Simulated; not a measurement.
Gd(CH2SiH3)3 (C₃H₁₅GdSi₃). Charge 0, multiplicity 8. Geometry r2SCAN-D4/def2-SVP.

```xyz
22

Gd   -0.1439    0.1394   -0.3350
C    -1.2613   -0.7719    1.5685
Si   -2.8499   -0.9249    0.6640
H    -0.8309   -1.7442    1.8693
H    -1.3061   -0.0980    2.4412
H    -2.4952   -0.3804   -0.7587
H    -3.3598   -2.2949    0.3578
H    -3.9730   -0.0279    1.0701
C     1.5800   -1.3043   -1.0390
Si    2.3728   -2.2797    0.3344
H     1.2492   -1.9903   -1.8454
H     2.3390   -0.6216   -1.4797
H     2.6343   -1.3859    1.5172
H     1.4577   -3.3700    0.8100
H     3.6888   -2.9287    0.0087
C     0.7011    2.3250    0.1377
Si   -0.2153    3.0758   -1.2643
H     0.3397    2.6587    1.1276
H     1.7931    2.4713    0.0796
H     0.6025    3.5005   -2.4395
H    -1.0338    1.8740   -1.8347
H    -1.2892    4.0779   -0.9898
```

In the def2 sets Gd takes a core potential; there is no spin–orbit coupling. LC-ωPBE has ω = 0.4 bohr⁻¹.

Problem. Estimate the α-spin orbital energies around the gap (eV) with PBE-D4/def2-SVP, PBE-D4/def2-TZVP, r2SCAN-D4/def2-TZVP, r2SCAN0-D4/def2-TZVP, LC-ωPBE/def2-TZVP.

Solution. 
```
orbital  PBE-D4/def2-SVP  PBE-D4/def2-TZVP  r2SCAN-D4/def2-TZVP  r2SCAN0-D4/def2-TZVP  LC-ωPBE/def2-TZVP
 HOMO−9            -8.32             -8.39                -8.73                 -9.96             -12.59
 HOMO−8            -8.27             -8.34                -8.68                 -9.91             -12.52
 HOMO−7            -8.25             -8.31                -8.63                 -9.86             -12.48
 HOMO−6            -8.08             -8.14                -8.47                 -9.69             -12.28
 HOMO−5            -7.94             -7.99                -8.30                 -9.50             -12.02
 HOMO−4            -7.56             -7.64                -7.97                 -9.16             -11.73
 HOMO−3            -7.42             -7.48                -7.77                 -8.93             -11.46
 HOMO−2            -5.69             -5.80                -5.99                 -7.03              -9.50
 HOMO−1            -5.54             -5.64                -5.90                 -6.94              -9.38
   HOMO            -5.44             -5.54                -5.80                 -6.85              -9.28
   LUMO            -2.18             -2.31                -2.15                 -1.46               0.43
 LUMO+1            -1.32             -1.55                -1.43                 -0.80               1.12
 LUMO+2            -1.13             -1.31                -1.20                 -0.40               1.48
 LUMO+3            -0.93             -1.15                -1.02                 -0.29               1.60
 LUMO+4            -0.72             -0.91                -0.75                 -0.02               1.76
 LUMO+5            -0.55             -0.77                -0.36                  0.17               2.11
 β HOMO            -5.32             -5.42                -5.63                 -6.71              -9.19
 β LUMO            -3.23             -3.37                -1.69                 -1.04               0.60
```

Wall times with 22 atoms in the input: PBE-D4/def2-SVP single point, 3.9 s; PBE-D4/def2-TZVP single point, 7 s; LC-wPBE/def2-TZVP single point, 11 s; r2SCAN-D4/def2-TZVP single point, 13 s; r2SCAN0-D4/def2-TZVP single point, 18 s. They ran on 6 threads of Intel Xeon 6975P-C. Launch command: `dft run in.yaml --threads 6 --pin off --events-out ev --progress --plain --max-ram 7833MiB`. The times give a sense of scale, and aren't a controlled comparison. The hosts were shared, and the program was a development build.
